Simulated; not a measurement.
Base molecule (SMILES): [S]=[Cd]. Structures are relaxed separately at B3LYP-D3(BJ)/def2-TZVP. Cores are frozen in the correlated levels unless marked. UHF or UKS for open shells. No spin-orbit coupling. Frozen are the shells of the preceding noble gas and the d and f shells that filled before the atom's block. Past Kr the def2 sets carry scalar-relativistic core potentials. CBS marks a two-point X^-3 extrapolation of the correlation energy; Hartree-Fock from the larger set. Unstable Hartree-Fock reference: [S]=[Cd], [Cd]=[Te], [Se]=[Cd]. Vertical energies are electronic, to the SCF solution reached for that spin. For linear members the cation may be one component of a degenerate state.

Levels, all with the program: PBE/def2-TZVPD, and a column headed coupled cluster (CCSD(T) or an MP2 limit with a CCSD(T) correction), which has limits of its own: vertical ionisation energy to the doublet at CCSD(T)/CBS(def2-TZVPPD,def2-QZVPPD).

```tsv
property of the base	coupled cluster	PBE
vertical ionisation energy to the doublet (eV)	8.39	8.38
```

Task: What happens with S replaced by Te, giving [Cd]=[Te]? Give the coupled-cluster values, and the shifts at both levels.

Result: vertical ionisation energy to the doublet 7.79 eV (-0.60; PBE -0.67).

Task: What happens with S replaced by Se, giving [Se]=[Cd]? Give the coupled-cluster values, and the shifts at both levels.

Result: vertical ionisation energy to the doublet 8.15 eV (-0.24; PBE -0.26).
